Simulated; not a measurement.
`C[O][InH][CH2]F` + HCl → `C[O][InH][Cl]` + fluoromethane at 700 K and 1 bar (ligand exchange at the In–C bond).

Isolated molecules relaxed with PBE0-D4/def2-TZVP; ΔE leaves out vibrations. CCSD(T)/CBS is the MP2 limit (def2-TZVPP, def2-QZVPP) plus CCSD(T) − MP2 in def2-TZVPP, frozen cores. This one scheme is used for every species. Elements past krypton have def2 core potentials. For In outer-core shells are correlated without core-valence functions, which leaves a few kJ/mol of doubt a bond. Each species was taken in one conformer, which may not be the lowest.

```csv
species,CCSD(T)/CBS energy (Eh),H − E (kJ/mol),S (J/(mol·K))
`C[O][InH][CH2]F`,-444.45605,282.9,521.6
HCl,-460.38127,38.4,211.8
`C[O][InH][Cl]`,-765.26650,192.8,452.0
`CF`,-139.63461,133.6,263.9
```

H − E and S are ideal-gas, rigid-rotor, harmonic terms from PBE0-D4/def2-TZVP, for one conformer and one mirror image of each species. 1 Eh = 2625.50 kJ/mol, R = 8.31446 J/(mol·K).

**Question.** By hand: ΔE, ΔH, ΔS and ΔG.

**Answer.** ΔE = (-765.26650) + (-139.63461) − (-444.45605) − (-460.38127) = -0.06379 Eh = -167.5 kJ/mol. Δ(H − E) = 192.8 + 133.6 − 282.9 − 38.4 = 5.1, so ΔH = -162.4 kJ/mol. ΔS = 452.0 + 263.9 − 521.6 − 211.8 = -17.5 J/(mol·K). ΔG = -162.4 − 700 × (-17.5)/1000 = -150.2 kJ/mol.

**Question.** By hand: the equilibrium constant, and the temperature at which ΔG would vanish if ΔH and ΔS stayed fixed.

**Answer.** log₁₀ K = −ΔG/(RT ln 10) = 11.2. ΔG = 0 at ΔH/ΔS = 9280 K, far beyond where these terms or the molecules hold.

ΔH outweighs TΔS. A doubt of 5 kJ/mol in ΔE shifts log₁₀ K by 0.4 here. Other conformers and mirror images would add mixing entropy, several J/(mol·K) or more a flexible species. Modes under 60 cm⁻¹, often nearly free rotors, make the harmonic entropy too high. These are equilibria of isolated gas molecules and say nothing of rates. Largest T1 diagnostic: 0.016 (customary marks: 0.02 for closed shells, 0.045 for open ones).

Wall-clock times of runs on species here (2 to 11 atoms): PBE0-D4/def2-TZVPP single point (4 runs), 0.2 to 4 s each on 2 to 4 threads; PBE0-D4/def2-TZVP relaxation (4 runs), 0.65 to 37 s each on 2 to 4 threads; MP2/def2-QZVPP single point (2 runs), 17 to 21 s each on 4 threads; CCSD(T)/def2-TZVPP single point (4 runs), 0.25 s to 2.8 min each on 2 to 4 threads. The processor was Intel Xeon Platinum 8581C (where recorded). Some hosts were shared with other jobs. The program was a development build.
